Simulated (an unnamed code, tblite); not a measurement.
Forces on C₆H₉Cl₃MnN₃⁻ (relaxed from a model of fac-[MnCl3(NCMe)3]-, whose bonding it doesn't keep) at its PBE-D4/def2-SVP geometry. Total charge -1; sextet.

The xTB rows come from tblite. Single mean-field runs in def2-TZVP are fitted with def2-universal-jkfit. In the sextet geometry the species has come apart into loosely held pieces.

GFN1-xTB (tblite), largest force 2.86 eV/Å:

```xyz
22
positions Å, forces eV/Å
C    -3.712    2.155    0.005   -0.939    2.130    0.289
C    -3.107    0.845   -0.176    0.207   -0.394   -0.115
C     1.093    1.081   -0.729   -1.451   -0.678    1.962
C     1.894    1.376   -1.901   -0.019   -0.175   -0.155
C     2.428   -0.971    2.990    1.404    1.400    1.274
C     1.557   -1.810    2.182   -0.199   -0.238   -0.296
Cl    1.976   -2.086   -1.386   -0.608    0.199    0.080
Cl   -1.589   -2.284    0.491    0.416    0.296   -0.496
Cl   -1.058   -0.219   -2.948    0.229   -0.316    0.517
Mn   -0.217   -1.341   -1.084   -0.033   -0.088   -0.031
N    -4.198    3.212    0.150    1.174   -2.586   -0.352
N     0.420    0.766    0.181    1.536    0.571   -2.272
N     3.135   -0.300    3.641   -1.716   -1.641   -1.565
H    -2.337    0.642    0.595   -0.388    0.243   -0.316
H    -2.610    0.760   -1.168   -0.376    0.188    0.553
H    -3.865    0.040   -0.104    0.295    0.462   -0.043
H     1.202    1.399   -2.770    0.452    0.121    0.396
H     2.590    0.522   -2.041   -0.245    0.567    0.026
H     2.442    2.332   -1.795   -0.291   -0.545   -0.105
H     1.949   -1.912    1.145   -0.091    0.085    0.676
H     0.536   -1.386    2.098    0.553   -0.105    0.162
H     1.471   -2.822    2.624    0.090    0.505   -0.189
```

GFN2-xTB (tblite), largest force 3.32 eV/Å:

```
C -0.816 1.915 0.241
C -0.069 0.067 -0.021
C -0.889 -0.653 0.935
C -0.135 -0.038 0.218
C 1.263 1.272 1.109
C 0.119 0.032 0.063
Cl -0.543 0.135 0.030
Cl 0.369 0.178 -0.545
Cl 0.199 -0.321 0.419
Mn 0.002 0.369 0.453
N 1.355 -3.000 -0.407
N 1.189 0.296 -1.939
N -1.990 -1.909 -1.813
H -0.361 0.261 -0.276
H -0.345 0.221 0.489
H 0.278 0.523 -0.028
H 0.364 0.081 0.425
H -0.274 0.489 0.087
H -0.318 -0.551 -0.054
H -0.039 0.123 0.612
H 0.518 -0.048 0.166
H 0.123 0.556 -0.165
```

PBE-D4/def2-TZVP (unnamed code), largest force 0.92 eV/Å:

```
C -0.301 0.671 0.104
C 0.109 -0.229 -0.038
C -0.386 -0.169 0.540
C 0.029 -0.047 -0.106
C 0.428 0.434 0.405
C -0.126 -0.134 -0.137
Cl -0.120 -0.014 -0.011
Cl 0.059 0.016 -0.103
Cl 0.022 -0.097 0.058
Mn 0.002 -0.041 -0.038
N 0.373 -0.836 -0.120
N 0.490 0.238 -0.660
N -0.545 -0.529 -0.502
H -0.226 0.129 -0.184
H -0.180 0.069 0.283
H 0.173 0.252 -0.018
H 0.215 0.042 0.211
H -0.143 0.271 0.021
H -0.155 -0.256 -0.011
H -0.066 0.034 0.323
H 0.302 -0.072 0.082
H 0.044 0.269 -0.098
```

Wall time with 22 atoms in the input: PBE-D4/def2-TZVP single point in the unnamed code, 8 s on one NVIDIA H100 GPU, with 2 threads of AMD EPYC 7R13. The times give a sense of scale. The hosts and some GPUs were shared, so the times are rough. The unnamed code was a development build.
